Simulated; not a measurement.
Reactions of CH₆BClSi, SMILES `C[SiH2]BCl`.

Calculated with an electronic-structure code (gas phase, PBE0-D4/def2-TZVP geometries, no zero-point term in ΔE). CBS: MP2 limit from def2 TZ/QZ plus the TZ coupled-cluster correction, frozen cores. This one scheme is used for every species. Elements past krypton have def2 core potentials. For In outer-core shells are correlated without core-valence functions, which leaves a few kJ/mol of doubt a bond. One conformer a species, not always the lowest.

```json
{"reaction": "`C[SiH2]BCl` → `BCl` + `C[SiH]`", "CCSD(T)/CBS(def2) (eV)": "2.24"}
{"reaction": "`C[SiH2]BCl` + ethanol → `CCOBCl` + `C[SiH3]`", "CCSD(T)/CBS(def2) (eV)": "?"}
{"reaction": "`C[SiH2]BCl` + `[SH][In]([Cl])[Cl]` → `C[S][In]([Cl])[Cl]` + `[SiH3]BCl`", "CCSD(T)/CBS(def2) (eV)": "?"}
{"reaction": "`C[SiH2]BCl` + `[NH2][AlH2]` → `C[SiH2]B[NH][AlH2]` + HCl", "CCSD(T)/CBS(def2) (eV)": "-0.20"}
{"reaction": "`C[SiH2]BCl` + `BO[SiH3]` → `C[SiH2]BO[SiH3]` + `BCl`", "CCSD(T)/CBS(def2) (eV)": "0.09"}
{"reaction": "`C[SiH2]BCl` + silanol → `[SiH3]OBCl` + `C[SiH3]`", "CCSD(T)/CBS(def2) (eV)": "-1.70"}
{"reaction": "`C[SiH2]BCl` → `CBCl` + `[SiH2]`", "CCSD(T)/CBS(def2) (eV)": "2.11"}
{"reaction": "`C[SiH2]BCl` + `OCF` → `FCO[SiH2]BCl` + CH₄", "CCSD(T)/CBS(def2) (eV)": "-0.90"}
```

(1) Fill in the missing values. (Best estimate.)

Largest T1 diagnostic: 0.014, for `[SiH2]`.

Results:

(1) The program gave: `C[SiH2]BCl` + ethanol → `CCOBCl` + `C[SiH3]`: -1.74 eV; `C[SiH2]BCl` + `[SH][In]([Cl])[Cl]` → `C[S][In]([Cl])[Cl]` + `[SiH3]BCl`: +0.58 eV.

Wall-clock times of runs on species here (2 to 14 atoms): PBE0-D4/def2-TZVP relaxation (21 runs), 0.65 s to 4.4 min each; PBE0-D4/def2-TZVP vibrational analysis (18 runs), 0.9 s to 3.2 min each. They ran on 2 to 4 threads of various AMD EPYC, Arm Neoverse and Intel Xeon processors (where recorded). Some hosts were shared with other jobs. The program was a development build.
